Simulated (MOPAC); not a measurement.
MOPAC input (PM3):

```
PM3 1SCF GEO-OK AUX(PRECISION=9) THREADS=1
ClK

K    -0.00000000 1   -0.00000000 1   -1.27568700 1
Cl    0.00000000 1    0.00000000 1    1.42576800 1
```

From the output:

```
                                                       MOPAC v23.2.5 Linux

          FINAL HEAT OF FORMATION =        -47.30486 KCAL/MOL =    -197.92353 KJ/MOL

          COSMO AREA              =        142.88 SQUARE ANGSTROMS
          COSMO VOLUME            =        155.29 CUBIC ANGSTROMS

          IONIZATION POTENTIAL    =          8.484952 EV
          HOMO LUMO ENERGIES (EV) =         -8.485  0.138
          NO. OF FILLED LEVELS    =          4
          MOLECULAR WEIGHT        =         74.5513         POINT GROUP:  C*v

          MOLECULAR DIMENSIONS (Angstroms)

            Atom       Atom       Distance
           Cl     2    K     1     2.70146
           Cl     2    K     1     0.00000
            K     1   Cl     2     0.00000

          SCF CALCULATIONS        =          1

   ATOM   CHEMICAL          X               Y               Z
  NUMBER   SYMBOL      (ANGSTROMS)     (ANGSTROMS)     (ANGSTROMS)

     1       K         -0.00000000  *  -0.00000000  *  -1.27568700  *
     2      Cl          0.00000000  *   0.00000000  *   1.42576800  *

                             CARTESIAN COORDINATES

   1    K       -0.000000000    -0.000000000    -1.275687000
   2   Cl        0.000000000     0.000000000     1.425768000

           Empirical Formula: K Cl  =     2 atoms

      MOLECULAR POINT GROUP   :   C*v

                  EIGENVALUES
 -52.82337  -8.76401  -8.48495  -8.48495   0.13836   1.39142   1.39142   4.10164

              NET ATOMIC CHARGES AND DIPOLE CONTRIBUTIONS

  ATOM NO.   TYPE          CHARGE      No. of ELECS.   s-Pop       p-Pop
    1          K           0.772544        0.2275     0.02883     0.19863
    2         Cl          -0.772544        7.7725     1.96103     5.81151
 DIPOLE           X         Y         Z       TOTAL
 POINT-CHG.     0.000     0.000   -10.024    10.024
 HYBRID        -0.000     0.000    -1.055     1.055
 SUM           -0.000     0.000   -11.079    11.079

          ATOMIC ORBITAL ELECTRON POPULATIONS

     Atom    s        px        py        pz
    1  K   0.02883   0.04883   0.04883   0.10096
    2 Cl   1.96103   1.95117   1.95117   1.90918

 **********************
 *                    *
 * JOB ENDED NORMALLY *
 *                    *
 **********************

 == MOPAC DONE ==
```

The geometry given is a B3LYP-D3(BJ)/def2-TZVP minimum.
